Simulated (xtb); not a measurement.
HBe, charge +1, singlet, from a rough starting geometry (GFN-xTB shapes and energies of metal compounds can be far from the true ones) (a state made from the parent by changing its charge); GFN2-xTB (xtb).

xtb was given this input:
```
$ xtb mol.xyz --gfn 2 --chrg 1 --opt vtight --json

# file mol.xyz
2

Be     0.00244138    -0.05884567     0.64943889
H     -0.02030354     0.01238133    -0.68033802
```

The log (banner, timings and long lists left out):

```
   ID    Z sym.   atoms
    1    4 Be     1
    2    1 H      2

           -------------------------------------------------
          |                Calculation Setup                |
           -------------------------------------------------

           -------------------------------------------------
          |                 G F N 2 - x T B                 |
           -------------------------------------------------

          ...................................................
          :                      SETUP                      :
          :.................................................:
          :  # basis functions                   5          :
          :  # atomic orbitals                   5          :
          :  # shells                            3          :
          :  # electrons                         2          :
          :  max. iterations                   250          :
          :  Hamiltonian                  GFN2-xTB          :
          :  restarted?                      false          :
          :  GBSA solvation                  false          :
          :  PC potential                    false          :
          :  electronic temp.          300.0000000     K    :
          :  accuracy                    1.0000000          :
          :  -> integral cutoff          0.2500000E+02      :
          :  -> integral neglect         0.1000000E-07      :
          :  -> SCF convergence          0.1000000E-05 Eh   :
          :  -> wf. convergence          0.1000000E-03 e    :
          :  Broyden damping             0.4000000          :
          :  net charge                          1          :
          :  unpaired electrons                  0          :
          ...................................................

 iter      E             dE          RMSdq      gap      omega  full diag
   1     -0.2131575 -0.213157E+00  0.527E+01    0.16       0.0  T
   2     -0.5529673 -0.339810E+00  0.115E+01    3.89       1.0  T
   3     -0.6301678 -0.772005E-01  0.161E+01    2.32       1.0  T
   4     -0.6289737  0.119411E-02  0.174E+01    2.24       1.0  T
   5     -0.6373359 -0.836221E-02  0.353E+00    3.59       1.0  T
   6     -0.6373518 -0.158785E-04  0.529E-01    3.81       1.0  T
   7     -0.6373595 -0.775312E-05  0.177E-01    3.83       1.0  T
   8     -0.6373623 -0.276325E-05  0.115E-01    3.84       1.0  T
   9     -0.6373628 -0.491163E-06  0.399E-02    3.84       1.8  T
  10     -0.6373629 -0.100282E-06  0.135E-03    3.84      52.2  T
  11     -0.6373629 -0.162147E-09  0.505E-04    3.84     139.9  T
  12     -0.6373629 -0.130195E-10  0.138E-05    3.84    5120.1  T

   *** convergence criteria satisfied after 12 iterations ***

         :::::::::::::::::::::::::::::::::::::::::::::::::::::
         ::                     SUMMARY                     ::
         :::::::::::::::::::::::::::::::::::::::::::::::::::::
         :: total energy              -0.631515351424 Eh    ::
         :: gradient norm              0.015170515255 Eh/a0 ::
         :: HOMO-LUMO gap              3.835848431003 eV    ::
         ::.................................................::
         :: SCC energy                -0.637362902479 Eh    ::
         :: -> isotropic ES            0.131399825624 Eh    ::
         :: -> anisotropic ES         -0.009377287291 Eh    ::
         :: -> anisotropic XC         -0.036255279560 Eh    ::
         :: -> dispersion             -0.000061086009 Eh    ::
         :: repulsion energy           0.005847551055 Eh    ::
         :: add. restraining           0.000000000000 Eh    ::
         :: total charge               1.000000000000 e     ::
         :::::::::::::::::::::::::::::::::::::::::::::::::::::

      -----------------------------------------------------------
     |                   =====================                   |
     |                        A N C O P T                        |
[...]
 * total energy  :    -0.6315154 Eh     change       -0.3330669E-15 Eh
 * total energy  :    -0.6319707 Eh     change       -0.4553186E-03 Eh
 * total energy  :    -0.6321402 Eh     change       -0.1695132E-03 Eh
 * total energy  :    -0.6321438 Eh     change       -0.3663341E-05 Eh
 * total energy  :    -0.6321444 Eh     change       -0.5619921E-06 Eh
 * total energy  :    -0.6321444 Eh     change       -0.1172298E-09 Eh
   *** GEOMETRY OPTIMIZATION CONVERGED AFTER 6 ITERATIONS ***
[...]
   1     -0.6357604 -0.635760E+00  0.559E-06    3.87       0.0  T
   2     -0.6357604 -0.144329E-14  0.271E-06    3.87   26138.8  T
   3     -0.6357604  0.188738E-14  0.115E-06    3.87   61253.0  T

   *** convergence criteria satisfied after 3 iterations ***

         :::::::::::::::::::::::::::::::::::::::::::::::::::::
         ::                     SUMMARY                     ::
         :::::::::::::::::::::::::::::::::::::::::::::::::::::
         :: total energy              -0.632144408718 Eh    ::
         :: gradient norm              0.000000030847 Eh/a0 ::
         :: HOMO-LUMO gap              3.873658332094 eV    ::
         ::.................................................::
         :: SCC energy                -0.635760443097 Eh    ::
         :: -> isotropic ES            0.128812673994 Eh    ::
         :: -> anisotropic ES         -0.010081674745 Eh    ::
         :: -> anisotropic XC         -0.037515620236 Eh    ::
         :: -> dispersion             -0.000060818374 Eh    ::
         :: repulsion energy           0.003616034379 Eh    ::
         :: add. restraining           0.000000000000 Eh    ::
         :: total charge               1.000000000000 e     ::
         :::::::::::::::::::::::::::::::::::::::::::::::::::::

           -------------------------------------------------
          |                Property Printout                |
           -------------------------------------------------

    * Orbital Energies and Occupations

         #    Occupation            Energy/Eh            Energy/eV
      -------------------------------------------------------------
         1        2.0000           -0.8426157             -22.9287 (HOMO)
         2                         -0.7002614             -19.0551 (LUMO)
         3                         -0.7001848             -19.0530
         4                         -0.7001848             -19.0530
         5                         -0.0716419              -1.9495
      -------------------------------------------------------------
                  HL-Gap            0.1423543 Eh            3.8737 eV
             Fermi-level           -0.7714386 Eh          -20.9919 eV

     #   Z          covCN         q      C6AA      α(0)
     1   4 Be       0.858     0.714    53.963    22.023
     2   1 H        0.858     0.286     0.755     1.361

 Mol. C6AA /au·bohr⁶  :         65.018223
 Mol. C8AA /au·bohr⁸  :       2652.492244
 Mol. α(0) /au        :         23.384280

Wiberg/Mayer (AO) data.
largest (>0.10) Wiberg bond orders for each atom

 ---------------------------------------------------------------------------
     #   Z sym  total        # sym  WBO       # sym  WBO       # sym  WBO
 ---------------------------------------------------------------------------
     1   4 Be   0.918 --     2 H    0.918
     2   1 H    0.918 --     1 Be   0.918
 ---------------------------------------------------------------------------

Topologies differ in total number of bonds
Writing topology from bond orders to xtbtopo.mol

molecular dipole:
                 x           y           z       tot (Debye)
 q only:       -0.007      -0.074       0.534
   full:        0.027      -0.180       2.509       6.395
molecular quadrupole (traceless):
                xx          xy          yy          xz          yz          zz
 q only:       -0.858      -0.001      -0.844       0.031      -0.174       1.702
  q+dip:       -3.856      -0.009      -3.803       0.135      -0.788       7.659
   full:       -2.098      -0.004      -2.059       0.045      -0.506       4.157

optimized geometry written to: xtbopt.xyz

           -------------------------------------------------
          | TOTAL ENERGY               -0.632144408718 Eh   |
          | GRADIENT NORM               0.000000030847 Eh/α |
          | HOMO-LUMO GAP               3.873658332094 eV   |
           -------------------------------------------------

normal termination of xtb
```
